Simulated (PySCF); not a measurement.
A PySCF script (with the pyscf-properties extension) for the NMR shieldings of SMILES O=C1C[Si](Br)(Br)O[SiH2]1, C2H4Br2O2Si2, on a GFN2-xTB geometry:

```python
import basis_set_exchange as bse
import numpy as np
from pyscf import gto, dft
from pyscf.prop import nmr

atoms = """
O     0.907552   -0.585418   -2.336964
C     0.575128   -0.379721   -1.197152
C    -0.848602   -0.648973   -0.709896
Si   -1.057967    0.315889    0.897391
Br   -2.246853    2.150487    0.716509
Br   -1.761004   -0.881877    2.597071
O     0.468003    0.745693    1.224431
Si    1.689089    0.384306    0.182618
H    -1.562430   -0.419359   -1.502177
H    -0.918482   -1.725938   -0.534492
H     2.253873    1.657284   -0.215026
H     2.502891   -0.613060    0.851659
"""
names = dict.fromkeys(["O", "C", "Si", "Br", "H"], "pcSseg-1")
basis = {el: gto.basis.parse(bse.get_basis(n, elements=[el], fmt="nwchem")) for el, n in names.items()}
mol = gto.M(atom=atoms, basis=basis, charge=0, verbose=0)
mf = dft.RKS(mol, xc="PBE0")
mf.grids.level = 2
mf.grids.alignment = dft.numint.BLKSIZE   # the property module wants whole blocks of grid points
mf.conv_tol = 1e-9
mf.kernel()

calc = nmr.RKS(mf)   # GIAO
C = mf.mo_coeff
Co = C[:, mf.mo_occ > 0]
resp = mf.gen_response(singlet=True, hermi=2)
def vind(x):   # induced exchange potential for any number of trial vectors
    d = np.einsum("pi,xij,qj->xpq", C, 2 * x.reshape(-1, C.shape[1], Co.shape[1]), Co, optimize=True)
    return np.einsum("xpq,pi,qj->xij", resp(d - d.transpose(0, 2, 1)), C, Co, optimize=True).ravel()
mo1, _ = nmr.rhf.solve_mo1(calc, with_cphf=vind)
sigma = calc.kernel(mo1)
for i, s in enumerate(sigma):   # ppm
    w = np.linalg.eigvalsh((s + s.T) / 2)
    print("%2d %-2s iso %8.1f  s11 %8.1f  s22 %8.1f  s33 %8.1f" % (i, mol.atom_pure_symbol(i), w.mean(), *w))
```

Problem. What does it print?

Solution. 
```
 0 O  iso   -552.4  s11  -1508.8  s22   -514.1  s33    365.9
 1 C  iso    -58.6  s11   -151.4  s22    -97.8  s33     73.4
 2 C  iso    139.6  s11    117.0  s22    141.8  s33    160.1
 3 Si iso    320.9  s11    314.1  s22    321.3  s33    327.3
 4 Br iso   2359.1  s11   2078.4  s22   2196.9  s33   2802.1
 5 Br iso   2351.6  s11   2074.1  s22   2170.0  s33   2810.5
 6 O  iso    227.8  s11    181.8  s22    238.5  s33    262.9
 7 Si iso    392.8  s11    331.7  s22    383.8  s33    462.8
 8 H  iso     29.1  s11     25.4  s22     29.3  s33     32.7
 9 H  iso     29.5  s11     25.0  s22     29.1  s33     34.3
10 H  iso     27.0  s11     22.9  s22     25.0  s33     33.0
11 H  iso     26.8  s11     22.4  s22     25.2  s33     32.7
```

These numbers come from an equivalent density-fitted implementation of the same equations, which agrees with the script to about 0.01 ppm for H and up to a few tenths of a ppm for heavy atoms, so last digits may differ.

Relativistic effects, spin–orbit coupling among them, are left out; they matter for Br and for the light atoms bonded to it.

Size and cost of the density-fitted run: 218 basis functions, 110 s wall time on 1 thread of an Arm Neoverse N1, shared host; peak memory 0.99 GiB.
